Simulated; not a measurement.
PBE against PBE0 for [YCl2]+. Each level is taken at its own relaxed geometries (where no basis is named, def2-TZVP with def2 ECPs; DFT functionals carry a dispersion term only where D3 is named).

The structure compared is the lowest at PBE0 among those that both levels reach and that pass the checks made (modes over 15 cm⁻¹, clear bonding, no singlet with degenerate open orbitals and, where defined, T1 under 0.022 for singlets or 0.03 for open shells and <S²> within 0.1 of the pure value). Its geometry at PBE0:

```xyz
3

Y      0.6342    -0.0193     0.5976
Cl     0.9979     0.3515    -1.6831
Cl    -1.6321    -0.3322     1.0855
```
Charge +1, spin multiplicity 1.

| quantity | PBE | r2SCAN | B3LYP (VWN5) | PBE0 | PBE − PBE0 |
|---|---|---|---|---|---|
| mean Cl–Y bond of the singlet (Å) | 2.348 | 2.346 | 2.358 | 2.339 | +0.009 |
| highest mode of the singlet (cm⁻¹) | 423 | 433 | 426 | 436 | -13 |
| harmonic zero-point energy of the singlet (kcal/mol) | 1.32 | 1.35 | 1.32 | 1.35 | -0.03 |

Singlets are unrestricted at PBE, r2SCAN, B3LYP (VWN5), PBE0. Only some starts were tried; other isomers or loose complexes may lie lower. Multiplicity 3 is left out (borderline bonding at PBE0). Modes are matched by rank, not by symmetry. 

PBE0 is itself an approximate functional, so these are differences between two approximations. Differences are taken before rounding.
Like structures have the same bonds, angles within 12° and torsions within 30°; open shells and d-metal species must also agree within 0.045 Å and 12 % in the top mode, and such a diatomic may not be both longer by over 0.015 Å and stiffer by over 3 % at one level, to screen out the grossest mismatches of electronic state.
Spin–orbit coupling is left out, which matters for heavy atoms.
Bonds are judged by distance (1.2 times the sum of covalent radii, 1.32 for bridging hydrogen, 1.5 where pieces are held stiffly; atoms across a flat four-ring of two O, N, S or halogen bridges, and doubly bridged s-block atoms, are not joined).
